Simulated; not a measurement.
Results of a calculation; reference values are marked as such.
Th+, 89 electrons, occupied as [Rn] 6d(up 1, down 0) 7s2 (the NIST ground configuration).

Code: a radial shooting solver on a logarithmic mesh with Libxc functionals. Model: scalar-relativistic Kohn-Sham, r2SCAN, spin-polarised, spherical densities, finite nucleus; meta-GGA in the generalised Kohn-Sham scheme; Fermi nuclear charge, rms radius 5.7848 fm.

Energy parts (eV):
| part | energy |
|---|---|
| total | -719370.76 |
| kinetic | 837659.30 |
| electron-nucleus | -1812647.75 |
| Hartree | 267959.13 |
| exchange-correlation | -12341.43 |

Orbitals (lengths in bohr, moments of r in powers of bohr; r(max) is where P^2 peaks; r(90%) holds 90 % of the orbital's charge):
| orbital | occ. | eigenvalue (eV) | <r^4> | r(90%) | r(max) | <r^2> |
|---|---|---|---|---|---|---|
| 1s up | 1 | -110044.3 | 2.204e-07 | 0.0261 | 0.008451 | 0.0002786 |
| 1s down | 1 | -110044.3 | 2.204e-07 | 0.0261 | 0.008451 | 0.0002786 |
| 2s up | 1 | -20448.78 | 0.00003049 | 0.0924 | 0.04994 | 0.004173 |
| 2s down | 1 | -20448.75 | 0.00003049 | 0.0924 | 0.04994 | 0.004173 |
| 2p up | 3 | -17121.71 | 0.00002718 | 0.0897 | 0.04243 | 0.003690 |
| 2p down | 3 | -17121.69 | 0.00002718 | 0.0897 | 0.04243 | 0.003690 |
| 3s up | 1 | -5145.459 | 0.001075 | 0.224 | 0.1411 | 0.02669 |
| 3s down | 1 | -5145.455 | 0.001075 | 0.224 | 0.1411 | 0.02669 |
| 3p up | 3 | -4212.921 | 0.001264 | 0.234 | 0.1433 | 0.02841 |
| 3p down | 3 | -4212.916 | 0.001264 | 0.234 | 0.1433 | 0.02841 |
| 3d up | 5 | -3372.106 | 0.0009766 | 0.220 | 0.1172 | 0.02365 |
| 3d down | 5 | -3372.090 | 0.0009766 | 0.220 | 0.1172 | 0.02365 |
| 4s up | 1 | -1307.989 | 0.02202 | 0.474 | 0.3149 | 0.1240 |
| 4s down | 1 | -1307.974 | 0.02202 | 0.474 | 0.3149 | 0.1240 |
| 4p up | 3 | -1001.909 | 0.03026 | 0.514 | 0.3353 | 0.1439 |
| 4p down | 3 | -1001.897 | 0.03026 | 0.514 | 0.3353 | 0.1439 |
| 4d up | 5 | -682.0974 | 0.03857 | 0.548 | 0.3389 | 0.1580 |
| 4d down | 5 | -682.0812 | 0.03857 | 0.548 | 0.3389 | 0.1580 |
| 4f up | 7 | -340.2725 | 0.04697 | 0.576 | 0.2969 | 0.1611 |
| 4f down | 7 | -340.2526 | 0.04697 | 0.576 | 0.2970 | 0.1611 |
| 5s up | 1 | -295.1040 | 0.4188 | 0.987 | 0.6609 | 0.5461 |
| 5s down | 1 | -295.0339 | 0.4190 | 0.987 | 0.6608 | 0.5462 |
| 5p up | 3 | -201.9755 | 0.6856 | 1.12 | 0.7325 | 0.6919 |
| 5p down | 3 | -201.9132 | 0.6864 | 1.12 | 0.7325 | 0.6922 |
| 5d up | 5 | -100.2542 | 1.463 | 1.35 | 0.8331 | 0.9803 |
| 5d down | 5 | -100.2083 | 1.462 | 1.35 | 0.8333 | 0.9803 |
| 6s up | 1 | -54.4707 | 10.14 | 2.19 | 1.418 | 2.661 |
| 6s down | 1 | -54.3117 | 9.904 | 2.18 | 1.416 | 2.634 |
| 6p up | 3 | -31.5920 | 23.01 | 2.69 | 1.678 | 3.941 |
| 6p down | 3 | -31.1018 | 22.34 | 2.67 | 1.669 | 3.878 |
| 6d up | 1 | -9.7854 | 139.9 | 4.26 | 2.343 | 9.246 |
| 6d down | 0 | -8.9684 | 155.3 | 4.38 | 2.329 | 9.615 |
| 7s up | 1 | -10.3563 | 332.2 | 5.26 | 3.359 | 15.24 |
| 7s down | 1 | -9.8510 | 376.0 | 5.43 | 3.431 | 16.17 |

The highest occupied level is 6d up at -9.785 eV. The electron density at the nucleus is 5.726e+06 e/bohr^3 (large components only). The spin density at the nucleus is 5.78 e/bohr^3 (1s 0.13, 2s -0.58, 3s 0.05, 4s 0.77, 5s -0.25, 6s -14.02, 7s 19.68). Summed over all electrons, <r^2> = 89.89 bohr^2, which gives a Langevin (diamagnetic) susceptibility term of -71.2 x 10^-6 cm^3/mol.

The run behind this took 0.28 s of wall time on one thread (processor not recorded).
